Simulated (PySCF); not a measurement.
Intended: HBrZn (SMILES [ZnH][Br]), singlet, geometry from GFN2-xTB (such geometries of metal compounds can be far from the true shape), CASSCF(10,8)/6-31G* (PySCF).

Input for PySCF:
```python
from pyscf import gto, scf, mcscf
import numpy

mol = gto.M(
    atom='''
Zn   -0.00000000   -0.00000000   -1.15550691
H    -0.00000000   -0.00000000   -2.62558154
Br    0.00000000    0.00000000    1.06545111
''',
    basis='6-31g*',
    verbose=4,
)

mf = scf.RHF(mol)
mf.kernel()
mc = mcscf.CASSCF(mf, 8, 10)
mc.fix_spin_(ss=0.0)
mc.max_cycle_macro = 1
mc.kernel()
occ = numpy.linalg.eigvalsh(mc.fcisolver.make_rdm1(mc.ci, mc.ncas, mc.nelecas))[::-1]
ss = mc.fcisolver.spin_square(mc.ci, mc.ncas, mc.nelecas)[0]
print('natural occupations', occ.round(4), ' <S^2>', round(ss, 4))
```

Output, abridged:

```
CAS (5e+5e, 8o), ncore = 28, nvir = 32
max_cycle_macro = 1
max_cycle_micro = 4
conv_tol = 1e-07
conv_tol_grad = None
orbital rotation max_stepsize = 0.02
orbital rotation threshold for CI restart = 0.01
augmented hessian ah_max_cycle = 30
augmented hessian ah_conv_tol = 1e-12
augmented hessian ah_linear dependence = 1e-14
augmented hessian ah_level shift = 1e-08
augmented hessian ah_start_tol = 2.5
augmented hessian ah_start_cycle = 3
augmented hessian ah_grad_trust_region = 3
kf_trust_region = 3
kf_interval = 4
ci_response_space = 4
ci_grad_trust_region = 3
with_dep4 0
natorb = False
canonicalization = True
sorting_mo_energy = False
ao2mo_level = 2
internal_rotation = False
******** <class 'pyscf.fci.addons.SpinPenaltyFCISolver'> ********
max. cycles = 50
conv_tol = 1e-08
davidson only = True
linear dependence = 1e-12
level shift = 0.001
max iter space = 12
nroots = 1
pspace_size = 400
spin = None
CASCI E = -4350.22204824138  S^2 = 0.0000000
Set conv_tol_grad to 0.000316228
macro iter   1 ( 21 JK    4 micro), CASSCF E = -4350.23110544504  dE = -9.05720366e-03  S^2 = 0.0000000
               |grad[o]|=0.00865  |grad[c]|=0.0156  |ddm|=0.024  |maxRot[o]|= 0.31
1-step CASSCF not converged,   1 macro ( 21 JK   4 micro) steps
CASSCF canonicalization
Density matrix diagonal elements [1.99924597 1.99148526 1.98842167 1.99462014 1.99462014 0.00682467
 0.00682467 0.01795748]
CASSCF energy = -4350.23110544504
CASCI E = -4350.23110544504  E(CI) = -19.0724422969915  S^2 = 0.0000000
natural occupations [1.9994 1.995  1.995  1.9941 1.9863 0.0172 0.0064 0.0064]  <S^2> 0.0
```

**Question.** What went wrong, and how is it mended?

**Answer.** max_cycle_macro is too small. The run doesn't converge: `1-step CASSCF not converged,   1 macro ( 21 JK   4 micro) steps`. Mend: leave the default.
```diff
 mc.fix_spin_(ss=0.0)
-mc.max_cycle_macro = 1
 mc.kernel()
```
The mended run converges to -4350.25298 Eh.
